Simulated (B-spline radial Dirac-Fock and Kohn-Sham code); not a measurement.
## Auger decay of the 3d5/2 hole in Md²⁺

System: mendelevium as Md²⁺, [Rn] 5f13, inside a Watson sphere of charge -2 and radius 3 Å (a model of the Madelung potential; inside it an electron's potential energy is raised by 9.6 eV).

The run's input, task.json:

```json
{"items": [{
  "Z": 101,
  "q": 2,
  "cfg": [[1, 0, 2], [2, 0, 2], [2, 1, 6], [3, 0, 2], [3, 1, 6], [3, 2, 10], [4, 0, 2], [4, 1, 6], [4, 2, 10], [4, 3, 14], [5, 0, 2], [5, 1, 6], [5, 2, 10], [5, 3, 13], [6, 0, 2], [6, 1, 6]],
  "A": 258,
  "rrms": 5.8921,
  "watson": [-2, 3.0],
  "do": ["binding", "quiet", "decay"],
  "holes": ["K", "L1", "L2", "L3", "M1", "M2", "M3", "M4", "M5", "N1", "N2", "N3", "N4", "N5", "N6", "N7"]
}]}
```

Run with: `python xray_run.py task.json out`

These are calculated numbers from a B-spline atomic structure program; the model is independent-particle rates on relativistic LDA orbitals of the hole state (multipoles up to L = 3, Coulomb Auger matrix elements, transition energies from Dirac-Fock). Kinetic energies are configuration averages from the vacuum level; the two-hole energies are estimated from single-hole states.

| transition | kinetic energy (eV) | width (meV) | share (%) |
| --- | --- | --- | --- |
| M5-N1N5 | 1500.8 | 134 | 3.0 |
| M5-N2N5 | 1702.7 | 134 | 3.0 |
| M5-N3N5 | 2106.4 | 186 | 4.1 |
| M5-N4N5 | 2420.7 | 272 | 6.0 |
| M5-N5N5 | 2492.2 | 295 | 6.6 |
| M5-N4N7 | – | 169 | 3.8 |
| M5-N5N6 | – | 264 | 5.9 |
| M5-N5N7 | – | 430 | 9.6 |
| M5-N6N7 | – | 778 | 17.3 |
| M5-N7N7 | – | 529 | 11.8 |

A dash stands for an energy that rests on an unreliable hole state.

The listed channels hold 71 % of the non-radiative rate. Summed by principal shells, of 4.50 eV in all: MNN 77.6 %, MNO 20.3 %, MOO 1.4 %, MNP 0.6 %.
